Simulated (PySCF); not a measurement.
Species: azulene-1,3 wire `CSc1cc(SC)c2cccccc1-2`, charge 0, multiplicity 1, gas phase. Level: CAM-B3LYP-D3(BJ)/def2-SVP // PBE-D3(BJ)/def2-SVP (PySCF).  1 Ha = 27.2114 eV.

| state (all at the geometry of the parent) | total energy (Ha) |
|---|---|
| parent, N electrons | -1260.01506 |
| N − 1 electrons | -1259.78559 |
| N + 1 electrons | -1260.03819 |

The lowest singlet excitation (Tamm–Dancoff, same level and geometry) is 1.85 eV; the HOMO lies at -5.77 eV against the vacuum level. Excitations are Tamm–Dancoff values on a coarser integration grid. The basis has no diffuse functions, so Rydberg states are missing or too high.

Q: Work out the vertical ionisation energy, the vertical electron affinity and the fundamental gap. How much is the lowest singlet exciton bound, and how far is −ε(HOMO) from the ionisation energy?

A: IE = E(N − 1) − E(N) = 0.22947 Ha = 6.24 eV. EA = E(N) − E(N + 1) = 0.02313 Ha = 0.63 eV. Both are measured against an electron at rest far away. Fundamental gap IE − EA = 5.61 eV. The basis has no diffuse functions, which puts the anion too high, so the affinity is too small and the gap too large. Exciton binding = fundamental gap − S1 = 5.61 − 1.85 = 3.76 eV for the lone molecule; screening in a film lowers it. IE − (−ε(HOMO)) = 6.24 − 5.77 = 0.47 eV, which is zero for the exact functional.
